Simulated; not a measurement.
Neutral neon, configuration [Ne] (the NIST ground configuration).

All-electron calculation, scalar-relativistic Kohn-Sham, MS2 meta-GGA, spin-polarised, spherical densities, finite nucleus; meta-GGA in the generalised Kohn-Sham scheme; Fermi nuclear charge, rms radius 3.0055 fm. Program: a radial shooting solver on a logarithmic mesh with Libxc functionals.

Energy parts (hartree):
part                      energy
total                 -129.11728
kinetic                129.07313
electron-nucleus      -311.69692
Hartree                 66.02387
exchange-correlation   -12.51736

Orbitals (lengths in bohr, moments of r in powers of bohr; r(90%) holds 90 % of the orbital's charge):
| orbital | occ. | eigenvalue (hartree) | r(90%) | <1/r> | <r^4> | <r> |
|---|---|---|---|---|---|---|
| 1s | 2 | -30.71500 | 0.282 | 9.640 | 0.002932 | 0.1576 |
| 2s | 2 | -1.41645 | 1.43 | 1.640 | 1.869 | 0.8908 |
| 2p | 6 | -0.50052 | 1.72 | 1.435 | 4.555 | 0.9770 |

The highest occupied level is 2p at -13.620 eV. The electron density at the nucleus is 648.1 e/bohr^3 (large components only).

Time and hardware: the run behind this took 0.12 s on one thread (processor not recorded).
